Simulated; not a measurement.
`BC1(O)CC1` + `BNC` → `BN(B)C` + `OC1CC1`  (ligand exchange at a B–C bond)

Gas-phase electronic energies from the program, PBE0-D4/def2-TZVP geometries. CCSD(T)/CBS adds triple-zeta CCSD(T) − MP2 to the extrapolated MP2 energy (def2 sets, frozen cores). This one scheme is used for every species. Functionals use def2-TZVPP. One conformer a species, not always the lowest.

(1) Is it downhill or uphill in electronic energy at CCSD(T)/CBS, and by how much? (Best estimate.)

(2) What do these levels give: r2SCAN-D4, PBE0-D4, ωB97X-V, B2PLYP, r2SCAN, PBE0, MP2/def2-TZVPP, CCSD(T)/def2-TZVPP, MP2/def2-QZVPP, HF/CBS(def2), MP2/CBS(def2), CCSD/CBS(def2)? (Best estimate.)

Largest T1 diagnostic among the species: 0.012.

## Answers

(1) The program gave: Downhill: ΔE = -16.4 kcal/mol.

(2) The program gave: r2SCAN-D4 -13.2, PBE0-D4 -14.0, ωB97X-V -17.2, B2PLYP -17.1, r2SCAN -13.3, PBE0 -14.2, MP2/def2-TZVPP -15.7, CCSD(T)/def2-TZVPP -16.6, MP2/def2-QZVPP -15.6, HF/CBS(def2) -26.5, MP2/CBS(def2) -15.5, CCSD/CBS(def2) -18.3 kcal/mol.

From PBE to PBE0 (25 % exact exchange), in def2-TZVPP and without D4, ΔE moves by −2.7 kcal/mol. In def2-TZVPP, CCSD(T) changes the Hartree–Fock value by +9.9 kcal/mol (the triples alone add +2.0 kcal/mol) and MP2 changes it by +10.7 kcal/mol.

Wall-clock times of runs on species here (9 to 12 atoms): PBE0-D4/def2-TZVPP single point (4 runs), 0.85 to 2.5 s each; PBE0-D4/def2-TZVP vibrational analysis (3 runs), 28 s to 1.9 min each. They ran on 2 to 4 threads of various AMD EPYC, Arm Neoverse and Intel Xeon processors. The hosts were shared, and the program was a development build.
